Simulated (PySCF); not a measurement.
[Hg(HCN)2]2+ at several levels of theory

Computed with PySCF 2.14.0 (density fitting, no spin-orbit coupling) at the geometry relaxed with B3LYP:

```xyz
7
[Hg(HCN)2]2+ (singlet)
Hg    0.0000    0.0000    0.0000
N     0.0000    0.0000    2.0288
C     0.0000    0.0000    3.1781
H     0.0000    0.0000    4.2770
N     0.0000    0.0000   -2.0288
C     0.0000    0.0000   -3.1781
H     0.0000    0.0000   -4.2770
```

```csv
level,basis,state,HOMO (eV),gap (eV),charge on Hg1 (e),dipole about the centre of mass (D),largest force component (eV/Å)
B3LYP,"Hg def2-SVP with ECP60, N def2-SVP, C def2-SVP, H def2-SVP",singlet,-20.97,8.47,1.10,0.00,0.01
HF,the same,singlet,-24.30,16.59,1.37,0.00,3.64
BP86,the same,singlet,-19.98,6.47,1.05,0.00,1.52
revPBE,the same,singlet,-19.82,6.53,1.07,0.00,1.50
B3LYP,"Hg def2-TZVP with ECP60, N def2-TZVP, C def2-TZVP, H def2-TZVP",singlet,-20.90,8.39,1.14,0.00,1.14
B3LYP,"Hg x2c-SVPall, N x2c-SVPall, C x2c-SVPall, H x2c-SVPall",singlet,-21.00,8.37,1.12,0.00,0.05
```

Charges are Mulliken's, which hang on the basis. The relaxation used the grid (50, 194), these runs (75, 302) or, all-electron (x2c bases, spin-free X2C Hamiltonian), (99, 590).

Q: What does BLYP with Hg def2-SVP with ECP60, N def2-SVP, C def2-SVP, H def2-SVP give here?

A: state singlet, HOMO (eV) -19.69, gap (eV) 6.38, charge on Hg1 (e) 1.03, dipole about the centre of mass (D) 0.00, largest force component (eV/Å) 1.21. Time: 5.8 s on 2 threads of Arm Neoverse N1 (shared host), from an already converged density.

In the first row's basis the gap widens with exact exchange: 6.4 to 6.5 eV for BLYP, BP86, revPBE (none); 8.5 eV for B3LYP (a fixed share); 16.6 eV for Hartree–Fock (rising or full at long range).
